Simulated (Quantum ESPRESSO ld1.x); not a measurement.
Values are calculated unless marked as measured or tabulated.
Fr III, configuration [Hg] 6p5 (the NIST ground configuration). Code: ld1.x of Quantum ESPRESSO 7.5. Model: scalar-relativistic Kohn-Sham, LDA (Slater exchange, Perdew-Wang correlation), spin-polarised, spherical densities, point nucleus; open shells are filled with parallel spins first.

Normalised radial functions P(r) = r R(r), r in bohr:

| r | 6s up | 6p up |
|---|---|---|
| 0.0009248 | 0.0481 | 0.0013 |
| 0.001495 | 0.0655 | 0.0029 |
| 0.002396 | 0.0852 | 0.0062 |
| 0.003872 | 0.1037 | 0.0132 |
| 0.006208 | 0.1102 | 0.0270 |
| 0.01003 | 0.0861 | 0.0530 |
| 0.01608 | 0.0117 | 0.0924 |
| 0.02579 | -0.1042 | 0.1319 |
| 0.04167 | -0.1666 | 0.1182 |
| 0.06681 | -0.0181 | -0.0167 |
| 0.108 | 0.2277 | -0.1846 |
| 0.1731 | 0.0249 | -0.0418 |
| 0.2797 | -0.3320 | 0.2680 |
| 0.4485 | 0.2105 | -0.0608 |
| 0.719 | 0.3796 | -0.4025 |
| 1.162 | -0.6260 | 0.2710 |
| 1.863 | -0.8315 | 0.8030 |
| 3.01 | -0.2598 | 0.4603 |
| 4.826 | -0.0191 | 0.0773 |
| 7.8 | -0.0002 | 0.0023 |
| 12.5 | 0.0000 | 0.0000 |

6s up: eigenvalue -44.452 eV, 5 radial nodes at r = 0.0170, 0.0690, 0.177, 0.394, 0.879 bohr, <r> = 1.73 bohr, 90 % of the charge inside 2.47 bohr. 6p up: eigenvalue -27.319 eV, 4 radial nodes at r = 0.0641, 0.183, 0.427, 1.01 bohr, <r> = 2.14 bohr, 90 % of the charge inside 3.09 bohr.

Cost: the run behind this took 1 s (wall time) on one thread of Intel Xeon at 2.6 GHz. The host was shared, so the time is rough.
